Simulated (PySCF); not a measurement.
## Dipole response of Rn (radon, neutral)

[Rn], closed-shell 1S. Computed with PySCF 2.14 in aug-cc-pwCVTZ-DK3 (11s10p8d5f1g, 125 functions), with scalar relativity by spin-free X2C-1e. Coupled (time-dependent) response in atomic units; α is the mean over directions.

```json
{"method": "BP86", "mean α (bohr³)": "35.39", "C₆ (like pair)": "439.7", "S(−4)": "215.6"}
```

S(−4) is the Cauchy moment in α(ω) = α(0) + S(−4) ω² + …

Reference α: 35 ± 2 bohr³ (recommended; Schwerdtfeger and Nagle, table of static dipole polarizabilities (2023 update)). Published C₆: 408.0 (Gould and Bucko (2016)).

α(iu) at BP86:

```json
{"u (hartree)": "0", "α(iu) (bohr³)": "35.39"}
{"u (hartree)": "0.0500", "α(iu) (bohr³)": "34.86"}
{"u (hartree)": "0.100", "α(iu) (bohr³)": "33.39"}
{"u (hartree)": "0.200", "α(iu) (bohr³)": "28.83"}
{"u (hartree)": "0.300", "α(iu) (bohr³)": "23.87"}
{"u (hartree)": "0.500", "α(iu) (bohr³)": "16.11"}
{"u (hartree)": "0.750", "α(iu) (bohr³)": "10.47"}
{"u (hartree)": "1.00", "α(iu) (bohr³)": "7.372"}
{"u (hartree)": "1.50", "α(iu) (bohr³)": "4.345"}
{"u (hartree)": "2.00", "α(iu) (bohr³)": "2.952"}
{"u (hartree)": "3.00", "α(iu) (bohr³)": "1.680"}
{"u (hartree)": "5.00", "α(iu) (bohr³)": "0.7775"}
```

Spin-orbit coupling, which splits the p, d and f shells strongly at this Z, is absent.
